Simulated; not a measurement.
The numbers below are computed, except where a source is named.
Species: Po. Configuration: [Xe] 4f14 5d8 6s2 6p6 (not the ground configuration).

Code: a radial shooting solver on a logarithmic mesh with Libxc functionals. Model: Dirac Kohn-Sham, PW91, spin-unpolarised, spherical densities, point nucleus; open shells fill j = l - 1/2 first.

Energy parts (hartree):
total: -22247.5948
kinetic: 26152.2607
electron-nucleus: -56484.2963
Hartree: 8492.9015
exchange-correlation: -408.4607

Orbitals (lengths in bohr, moments of r in powers of bohr; <r^-3> diverges for s and p1/2; r(90%) holds 90 % of the orbital's charge):
1s1/2: occ. 2; eigenvalue (hartree) -3422.604; r(90%) 0.0285
2s1/2: occ. 2; eigenvalue (hartree) -617.5247; r(90%) 0.102
2p1/2: occ. 2; eigenvalue (hartree) -593.5195; r(90%) 0.0887
2p3/2: occ. 4; eigenvalue (hartree) -503.2046; <r^-3> 25480; r(90%) 0.101
3s1/2: occ. 2; eigenvalue (hartree) -150.1967; r(90%) 0.248
3p1/2: occ. 2; eigenvalue (hartree) -139.3580; r(90%) 0.239
3p3/2: occ. 4; eigenvalue (hartree) -119.0648; <r^-3> 6078; r(90%) 0.263
3d3/2: occ. 4; eigenvalue (hartree) -101.4027; <r^-3> 1070; r(90%) 0.237
3d5/2: occ. 6; eigenvalue (hartree) -97.11883; <r^-3> 863.8; r(90%) 0.243
4s1/2: occ. 2; eigenvalue (hartree) -35.27171; r(90%) 0.530
4p1/2: occ. 2; eigenvalue (hartree) -30.54033; r(90%) 0.538
4p3/2: occ. 4; eigenvalue (hartree) -25.50365; <r^-3> 1517; r(90%) 0.587
4d3/2: occ. 4; eigenvalue (hartree) -17.83328; <r^-3> 244.2; r(90%) 0.607
4d5/2: occ. 6; eigenvalue (hartree) -16.89366; <r^-3> 192.4; r(90%) 0.623
4f5/2: occ. 6; eigenvalue (hartree) -6.91602; <r^-3> 43.59; r(90%) 0.671
4f7/2: occ. 8; eigenvalue (hartree) -6.69593; <r^-3> 41.22; r(90%) 0.681
5s1/2: occ. 2; eigenvalue (hartree) -6.70992; r(90%) 1.14
5p1/2: occ. 2; eigenvalue (hartree) -5.03300; r(90%) 1.22
5p3/2: occ. 4; eigenvalue (hartree) -4.01193; <r^-3> 305.1; r(90%) 1.34
5d3/2: occ. 4; eigenvalue (hartree) -1.61772; <r^-3> 36.25; r(90%) 1.65
5d5/2: occ. 4; eigenvalue (hartree) -1.48102; <r^-3> 28.08; r(90%) 1.70
6s1/2: occ. 2; eigenvalue (hartree) -0.75553; r(90%) 2.81
6p1/2: occ. 2; eigenvalue (hartree) -0.36509; r(90%) 3.43
6p3/2: occ. 4; eigenvalue (hartree) -0.24850; <r^-3> 32.65; r(90%) 3.97

The highest occupied level is 6p3/2 at -6.762 eV. The density falls to 0.001 e/bohr^3 at r = 4.65 bohr. Summed over all electrons, <r^2> = 79.23 bohr^2, which gives a Langevin (diamagnetic) susceptibility term of -62.7 x 10^-6 cm^3/mol.

Run on one thread of a shared host, so times are rough (Arm Neoverse V2): 0.22 s of CPU time, 0.22 s wall, 15 iterations on 2728 mesh points.
